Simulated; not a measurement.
Reactions of CH7AlGeS, SMILES `C[S][AlH][GeH3]`.

Calculated with an electronic-structure code (gas phase, PBE0-D4/def2-TZVP geometries, no zero-point term in ΔE). CCSD(T)/CBS is the MP2 limit (def2-TZVPP, def2-QZVPP) plus CCSD(T) − MP2 in def2-TZVPP, frozen cores. This one scheme is used for every species. For Ge outer-core shells are correlated without core-valence functions, which leaves a few kJ/mol of doubt a bond. Scalar relativity is left out up to krypton. One conformer a species, not always the lowest.

Question: Order these by ΔE at CCSD(T)/CBS, lowest first. (Best estimate.)
A. `C[S][AlH][GeH3]` + `O[SiH2]S` → `O[SiH2][S][GeH3]` + `C[S][AlH2]`
B. `C[S][AlH][GeH3]` + `BC` → `B[CH2][AlH][GeH3]` + CH₃SH
C. `C[S][AlH][GeH3]` + `F[SiH3]` → `F[SiH2][AlH][GeH3]` + CH₃SH
D. `C[S][AlH][GeH3]` + `F[SiH]1CN1` → `F[SiH]1C[N]1[GeH3]` + `C[S][AlH2]`
E. `C[S][AlH][GeH3]` + `CCN` → `CC[NH][GeH3]` + `C[S][AlH2]`

Answer: A (-0.14 eV), D (+0.09 eV), E (+0.35 eV), B (+0.84 eV), C (+1.31 eV).

Largest T1 diagnostic: 0.012, for `F[SiH2][AlH][GeH3]`.

Wall times of runs on species here: PBE0-D4/def2-TZVP vibrational analysis (8 runs), 7.5 s to 1.9 min each. They ran on 2 to 4 threads of various AMD EPYC, Arm Neoverse and Intel Xeon processors (where recorded), plus one NVIDIA H100 GPU for one of the runs. Some shared hosts and GPUs; development build.
